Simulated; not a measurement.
All-electron atom: the seaborgium ion Sg4+ in [Rn] 5f13 6d2 7s1 (not the ground configuration). All-electron calculation, scalar-relativistic Kohn-Sham, LDA (Slater exchange, Perdew-Wang correlation), spin-polarised, spherical densities, finite nucleus; open shells are filled with parallel spins first (spin-orbit coupling, left out, can overturn this in heavy ions); Fermi nuclear charge, rms radius 5.97 fm (estimated from 0.836 A^(1/3) + 0.57 fm). Program: a radial shooting solver on a logarithmic mesh with Libxc functionals.

Normalised radial functions P(r) = r R(r), r in bohr:

r	6p up	5f down	6d down
0.0008758	0.0037	0.0000	0.0000
0.001382	0.0074	0.0000	0.0000
0.002198	0.0149	0.0000	0.0002
0.003467	0.0293	0.0000	0.0005
0.005515	0.0564	0.0000	0.0017
0.008701	0.1010	0.0002	0.0054
0.01373	0.1621	0.0012	0.0161
0.02183	0.2103	0.0058	0.0448
0.03445	0.1605	0.0251	0.1045
0.05479	-0.0686	0.0951	0.1864
0.08644	-0.2851	0.2783	0.1844
0.1375	-0.0113	0.5731	-0.0522
0.2169	0.3951	0.6184	-0.2817
0.345	-0.1915	-0.0895	0.0596
0.5443	-0.4759	-1.0344	0.4182
0.8656	0.6483	-1.0992	-0.1655
1.366	0.9919	-0.5251	-0.8194
2.172	0.3649	-0.1143	-0.6675
3.427	0.0356	-0.0090	-0.2018
5.45	0.0005	-0.0001	-0.0153

6p up: eigenvalue -86.977 eV, 4 radial nodes at r = 0.0490, 0.139, 0.313, 0.680 bohr, <r> = 1.32 bohr, 90 % of the charge inside 1.88 bohr. 5f down: eigenvalue -78.744 eV, 1 radial node at r = 0.331 bohr, <r> = 0.839 bohr, 90 % of the charge inside 1.29 bohr. 6d down (empty): eigenvalue -42.799 eV, 3 radial nodes at r = 0.128, 0.329, 0.792 bohr, <r> = 1.80 bohr, 90 % of the charge inside 2.64 bohr.

The run behind this took 0.46 s on one thread (processor not recorded).
